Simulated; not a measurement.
Species: Md+. Configuration: [Rn] 5f14 (not the ground configuration).

Method: scalar-relativistic Kohn-Sham, PBE, spin-polarised, spherical densities, point nucleus; computed with a radial shooting solver on a logarithmic mesh with Libxc functionals.

Energy parts (hartree):
total: -35653.7803
kinetic: 44093.2203
electron-nucleus: -92269.1566
Hartree: 13083.8765
exchange-correlation: -561.7204

Orbitals (lengths in bohr, moments of r in powers of bohr; <r^-3> diverges for s and p1/2; r(max) is where P^2 peaks):
orbital  occ.  eigenvalue (hartree)    r(max)  <r^-3>      <r^2>   <1/r>
1s          2             -5390.897  0.006740       -  0.0001975   148.2
2s          2             -1045.926   0.04142       -   0.002916   34.91
2p          6             -834.0333   0.03660   71580   0.002774   27.27
3s          2             -271.5970    0.1182       -    0.01875   12.70
3p          6             -214.0944    0.1237   18030    0.02106   10.60
3d         10             -171.8418    0.1016    1817    0.01770   9.712
4s          2             -72.74935    0.2622       -    0.08491   5.563
4p          6             -54.07657    0.2855    4978     0.1023   4.740
4d         10             -37.97359    0.2879   465.4     0.1105   4.272
4f         14             -21.79234    0.2458   107.6     0.1041   3.933
5s          2             -16.75276    0.5324       -     0.3447   2.578
5p          6             -10.76044    0.5983    1294     0.4488   2.175
5d         10              -5.22857    0.6663   101.6     0.6062   1.826
6s          2              -2.34900     1.120       -      1.714   1.075
6p          6              -1.03145     1.388   174.9      2.976  0.7975
5f         14              -0.25609    0.8080   11.59      1.695   1.209

The highest occupied level is 5f at -6.969 eV. Summed over all electrons, <r^2> = 58.17 bohr^2, which gives a Langevin (diamagnetic) susceptibility term of -46.1 x 10^-6 cm^3/mol. The density falls to 0.001 e/bohr^3 at r = 3.75 bohr.

Run time: the calculation behind this needed 0.42 s of wall time on one thread (processor not recorded).
